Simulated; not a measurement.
The gradient vanishes at this geometry of SiCl(OH)3 (point group Cs).

```xyz
8

Si    -0.1572     0.0000     0.0202
Cl    -0.1031    -0.0003     2.0808
O      1.3971     0.0002    -0.4708
H      2.0692     0.0000     0.2114
O     -0.9853     1.2724    -0.5355
H     -0.6177     2.1436    -0.3854
O     -0.9852    -1.2724    -0.5358
H     -0.6180    -2.1437    -0.3849
```
Charge 0, spin multiplicity 1.

Question: A frequency calculation with PBE0-D3(BJ)/def2-TZVP, restricted as run follows. What does it show?

Answer: First-order saddle, 101i cm⁻¹. Harmonic wavenumbers (cm⁻¹): 101i, 178, 228, 251, 263, 334, 349, 350, 532, 793, 820, 839 (the lowest ones). The lowest imaginary mode moves mainly H6, H8. Stepping along it and relaxing lowers the energy by 1.10 kcal/mol: the bonds are kept, in a shape that is tetrahedral (that point against this one: another conformation, H–O–Si–O torsions 66/174° against 52/121/122/175°), and the point group is then C3 (minimum). The finite-difference Hessian keeps the D3 coordination weights fixed.
